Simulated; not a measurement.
`F[CH2][AlH][F]` + H₂S → `[F][AlH][CH2]S` + H–F  (substitution at a C–F bond)

Isolated molecules relaxed with PBE0-D4/def2-TZVP; ΔE leaves out vibrations. CBS: MP2 limit from def2 TZ/QZ plus the TZ coupled-cluster correction, frozen cores. This one scheme is used for every species. Functionals use def2-TZVPP. Each species was taken in one conformer, which may not be the lowest.

`F[CH2][AlH][F]`:

Cartesian coordinates in Å:
```
F 1.287 1.328 0.411
C 0.597 0.143 0.650
Al -0.748 -0.256 -0.739
F -0.940 0.780 -2.005
H 1.333 -0.669 0.731
H 0.129 0.217 1.642
H -1.659 -1.543 -0.690
```

H₂S:

```xyz
3

S     0.520    0.336    0.018
H    -0.289   -0.176    0.958
H    -0.231   -0.160   -0.976
```

`[F][AlH][CH2]S`:

```xyz
8

F     1.646   -0.929   -1.700
Al    1.147    0.365   -0.812
C    -0.384    0.188    0.385
S    -1.095   -1.468    0.368
H     1.946    1.715   -0.973
H    -1.126    0.936    0.084
H    -0.048    0.460    1.392
H    -2.085   -1.269    1.257
```

H–F:

Cartesian coordinates in Å:
```
F -0.128 -0.409 -0.167
H 0.128 0.409 0.167
```

```json
{"species": "`F[CH2][AlH][F]`", "revPBE-D4 energy (Eh)": "-482.06680"}
{"species": "H₂S", "revPBE-D4 energy (Eh)": "-399.33581"}
{"species": "`[F][AlH][CH2]S`", "revPBE-D4 energy (Eh)": "-780.96805"}
{"species": "H–F", "revPBE-D4 energy (Eh)": "-100.45779"}
```

(1) Work out ΔE.

Largest T1 diagnostic among the species: 0.012.

## Answers

(1) ΔE = (-780.96805) + (-100.45779) − (-482.06680) − (-399.33581) = -0.02323 Eh = -61.0 kJ/mol. CCSD(T)/CBS gives -69.0 kJ/mol.

From BLYP to BHLYP (50 % exact exchange), in def2-TZVPP and without D4, ΔE moves by −9.3 kJ/mol. In def2-TZVPP, CCSD(T) changes the Hartree–Fock value by −19.8 kJ/mol (the triples alone add −2.9 kJ/mol) and MP2 changes it by −32.6 kJ/mol. The D4 term adds −7.5 kJ/mol with B3LYP and −3.9 kJ/mol with PBE0; it sums over pairs of atoms, weighted by their polarisabilities, and B3LYP, whose exchange is more repulsive, gets the larger term.

B3LYP here is the variant with VWN-RPA as its local correlation; programs differ in this.

Wall-clock times of runs on species here (2 to 8 atoms): revPBE-D4/def2-TZVPP single point (4 runs), 0.15 to 2.6 s each; PBE-D4/def2-TZVPP single point (4 runs), 0.2 to 3.2 s each; PBE0-D4/def2-TZVPP single point (4 runs), 0.15 to 3.7 s each; PBE0-D4/def2-TZVP relaxation (4 runs), 0.6 to 23 s each; CCSD(T)/def2-TZVPP single point (4 runs), 0.25 to 77 s each; PBE0-D4/def2-TZVP vibrational analysis (4 runs), 1.2 s to 2 min each. They ran on 2 threads of Arm Neoverse V1 (where recorded). Some hosts were shared, and the program was a development build.
